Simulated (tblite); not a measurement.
Parent: `[N:1]#[C:2][C@H:3]1[CH2:4][CH2:5][SiH2:6][O:7][CH2:8]1` with C2–C3–C4–C5 -169°, C3–C4–C5–Si6 -54°, C4–C5–Si6–O7 36°, C5–Si6–O7–C8 -35°, C5H9NOSi.

Computed geometry: GFN2-xTB, gas phase. One conformer each, not checked by frequencies here.

```json
{"coordinate of the parent": "N1≡C2", "value": "1.143 Å"}
{"coordinate of the parent": "C2–C3", "value": "1.442 Å"}
{"coordinate of the parent": "C3–C4", "value": "1.538 Å"}
{"coordinate of the parent": "C4–C5", "value": "1.529 Å"}
{"coordinate of the parent": "C5–Si6", "value": "1.907 Å"}
{"coordinate of the parent": "Si6–O7", "value": "1.630 Å"}
{"coordinate of the parent": "O7–C8", "value": "1.395 Å"}
{"coordinate of the parent": "C3–C8", "value": "1.538 Å"}
{"coordinate of the parent": "N1–C2–C3", "value": "178.9°"}
{"coordinate of the parent": "C2–C3–C4", "value": "109.9°"}
{"coordinate of the parent": "C2–C3–C8", "value": "109.3°"}
{"coordinate of the parent": "C4–C3–C8", "value": "112.0°"}
{"coordinate of the parent": "C3–C4–C5", "value": "111.1°"}
{"coordinate of the parent": "C4–C5–Si6", "value": "108.7°"}
{"coordinate of the parent": "C5–Si6–O7", "value": "105.4°"}
{"coordinate of the parent": "Si6–O7–C8", "value": "123.7°"}
{"coordinate of the parent": "C3–C8–O7", "value": "111.9°"}
```

Problem. How does the shared frame change in `[N:1]#[C:2][C@@H:3]1[CH2:4][O:5][SiH2:6][C:7](=[O:8])[CH2:9]1` with C2–C3–C4–O5 175°, C3–C4–O5–Si6 45°, C4–O5–Si6–C7 -23°, O5–Si6–C7–O8 -159°, C5H7NO2Si? Atoms pair as N1 = N1, C2 = C2, C3 = C3, C4 = C9, C5 = C7, Si6 = Si6, O7 = O5, C8 = C4 (parent first).

Solution. 
```
   parent   relative  value in the relative  change
    N1≡C2      N1≡C2                1.142 Å  -0.001
    C2–C3      C2–C3                1.445 Å  +0.003
    C3–C4      C3–C9                1.537 Å  -0.001
    C4–C5      C9–C7                1.524 Å  -0.005
   C5–Si6     C7–Si6                1.926 Å  +0.019
   Si6–O7     Si6–O5                1.628 Å  -0.002
    O7–C8      O5–C4                1.397 Å  +0.002
    C3–C8      C3–C4                1.537 Å  -0.001
 N1–C2–C3   N1–C2–C3                 178.8°    -0.1
 C2–C3–C4   C2–C3–C9                 109.3°    -0.6
 C2–C3–C8   C2–C3–C4                 109.4°    +0.1
 C4–C3–C8   C9–C3–C4                 112.2°    +0.2
 C3–C4–C5   C3–C9–C7                 111.9°    +0.8
C4–C5–Si6  C9–C7–Si6                 113.5°    +4.8
C5–Si6–O7  C7–Si6–O5                 104.8°    -0.6
Si6–O7–C8  Si6–O5–C4                 126.6°    +2.9
 C3–C8–O7   C3–C4–O5                 111.8°    -0.1
```

Of the parent's bonds, C5–Si6 changes most (+0.019 Å). Bonds of the relative outside the shared frame: C7=O8 1.207 Å. Point group C1 → C1.

Timing: of two timed runs behind this (GFN2-xTB geometry optimisation; inputs of 16 to 17 atoms), the shorter took 0.44 s of wall time and the longer 1.3 s, on one thread of Arm Neoverse V1 or Intel Xeon at 2.5 GHz. The hosts were shared with other jobs, which can slow a run.
